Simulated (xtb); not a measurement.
CH₃Cl, charge +1, doublet, at a GFN2-xTB geometry (a state made from the parent by changing its charge; the spin is typed, not shown lowest), atoms displaced at random by about 0.06 Å a coordinate; GFN2-xTB (xtb).

A correct input:

Input for xtb:
```
$ xtb mol.xyz --gfn 2 --chrg 1 --uhf 1 --opt --json

# file mol.xyz
5

C     -1.20056935     0.03415092    -0.01867722
Cl     0.66067323     0.02813725    -0.08837888
H     -1.36993586    -0.60075475    -0.87996737
H     -1.44146527    -0.41222114     0.96011769
H     -1.52732815     1.01777908    -0.20970749
```

It converges to -7.65386 Eh.

Edit:
```diff
-$ xtb mol.xyz --gfn 2 --chrg 1 --uhf 1 --opt --json
+$ xtb mol.xyz --gfn 3 --chrg 1 --uhf 1 --opt --json
```

**Question.** Predict the outcome of the edited job.

**Answer.** --gfn 3 names no method. The program accepts it and gives the same energy as the correct input, -7.65386 Eh, so here the slip does no harm.

Edit:
```diff
-$ xtb mol.xyz --gfn 2 --chrg 1 --uhf 1 --opt --json
+$ xtb mol.xyz --gfn 2 --chrg 1 --uhf 1 --opt --charge=0 --json
```

**Question.** What does the program do after this edit?

**Answer.** An option is misspelt. The program ignores the option; the run is otherwise unchanged.

Edit:
```diff
-$ xtb mol.xyz --gfn 2 --chrg 1 --uhf 1 --opt --json
+$ xtb mol.xyz --gfn 2 --chrg 1 --uhf 1 --opt --alpb methnaol --json
```

**Question.** Predict the outcome of the edited job.

**Answer.** The solvent name is misspelt. The program stops before any SCF cycle: `-1- solv_model_loadInternalParam: solvent: 'methnaol' is not parametrized`.
